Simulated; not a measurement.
Reactions of `CC(F)(F)[SiH3]`.

Gas-phase electronic energies from the program, PBE0-D4/def2-TZVP geometries. CCSD(T)/CBS is the MP2 limit (def2-TZVPP, def2-QZVPP) plus CCSD(T) − MP2 in def2-TZVPP, frozen cores. This one scheme is used for every species. Double bonds are as drawn, so ΔE can hold a change between cis and trans. No spin–orbit coupling; open shells (•) take unrestricted orbitals. def2 core potentials past Kr. For Se, Sn outer-core shells are correlated without core-valence functions, which leaves a few kJ/mol of doubt a bond. Scalar relativity is left out up to krypton. Each species was taken in one conformer, which may not be the lowest.

**Question.** Order these by ΔE at CCSD(T)/CBS, lowest first. (Estimate.)
A. `CC(F)(F)[SiH3]` + HCl → `FC(F)([SiH3])Cl` + CH₄
B. `CC(F)(F)[SiH3]` + `C/N=C(\C)O` → `C/C(O)=N\[SiH3]` + `CC(C)(F)F`
C. `CC(F)(F)[SiH3]` + `ClC1B[SiH2][SiH2]1` → `[SiH3]C1B[SiH2][SiH2]1` + `CC(F)(F)Cl`
D. `CC(F)(F)[SiH3]` + `C[O][SnH2][SeH]` → `C[O][SnH2][Se]C` + `FC(F)[SiH3]`
E. `CC(F)(F)[SiH3]` → `C[SiH2]C(F)F`
F. `CC(F)(F)[SiH3]` + `FCNCF` → `FCN[SiH3]` + `CC(F)(F)CF`
G. `CC(F)(F)[SiH3]` → `C[C](F)F`• + `[SiH3]`•
H. `CC(F)(F)[SiH3]` → `C[SiH](F)CF`

**Answer.** H (-52.8 kcal/mol), B (-33.2 kcal/mol), F (-21.9 kcal/mol), C (-16.5 kcal/mol), E (-3.9 kcal/mol), A (+6.7 kcal/mol), D (+8.9 kcal/mol), G (+83.0 kcal/mol).

Largest T1 diagnostic: 0.015, for `[SiH3]C1B[SiH2][SiH2]1`.

Wall times of runs on species here (2 to 14 atoms): PBE0-D4/def2-TZVPP single point (20 runs), 0.2 to 8 s each on 2 to 4 threads, plus one NVIDIA H100 GPU for one of the runs; PBE0-D4/def2-TZVP vibrational analysis (13 runs), 1.5 s to 7.6 min each on 2 to 4 threads. They ran on various AMD EPYC, Arm Neoverse and Intel Xeon processors (where recorded). Some hosts and some GPUs were shared with other jobs. The program was a development build.
